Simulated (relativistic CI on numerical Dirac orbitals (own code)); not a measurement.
# One change at a time: Rg⁷⁸⁺

Base calculation: Dirac-Coulomb-Breit CI, orbitals from a KLI potential per configuration, model QED, unscaled Slater integrals.

CI space (outside the closed core [Ar] 3d10): 4s2.4p3, 4s2.4p2.4d, 4s.4p4, 4s2.4p.4d2, 4s2.4p2.4f, 4p5, 4s.4p3.4d, 4s2.4p.4f2, 4s.4p3.4f, 4s2.4p.4d.4f, 4p3.4d2, 4s.4p2.4d2, 4p3.4f2, 4p4.4d, 4s.4p2.4d.4f, 4p4.4f. Levels of other configurations are missing.

The lowest level and the first level of each name with at least 55 % of one term (blank where a level has no safe partner in the second run):

```csv
Level,Base (eV),Shift (eV)
4s2.4p3 2P°_3/2,0.00,0.00
4s2.4p3 4S°_3/2,888.58,+0.23
4s2.4p3 2D°_5/2,897.54,+0.24
4s2.4p3 2P°_1/2,909.93,+0.24
4s.4p4 4P_5/2,1099.71,+6.00
4s.4p4 2S_1/2,1127.56,+5.87
4s2.4p2.4d 4D_1/2,1182.59,+2.17
4s2.4p2.4d 2G_7/2,1190.45,+2.15
4s2.4p2.4d 2G_9/2,1353.17,+1.87
4s2.4p2.4d 2F_7/2,1379.47,+1.88
4s2.4p2.4f 4F°_3/2,1677.54,+2.37
4s2.4p2.4f 2P°_1/2,1697.32,+2.34
```

At this charge energies of transitions that change n are usually good to better than 1 %, and those within a shell (Δn = 0) to a few per cent.

Q: One thing was changed in a second run, which moved the levels as shown. Which?
A. configuration mixing switched off
B. Breit term removed
C. QED terms removed

A: C. QED terms removed. QED shifts follow the density of s (and p1/2) electrons at the nucleus, so configurations move by their count of such electrons; where none moves, the smaller shifts of p3/2 electrons and of j = l + 1/2 against j = l − 1/2 set the pattern.

LS names give the leading component of a level, which can be under half, so a name can repeat, a term be missing and a line seem to break the LS rules.

Time and hardware: of two timed runs behind this, the shorter took 0.65 s of wall time and the longer 0.8 s, on one thread (processor not recorded).
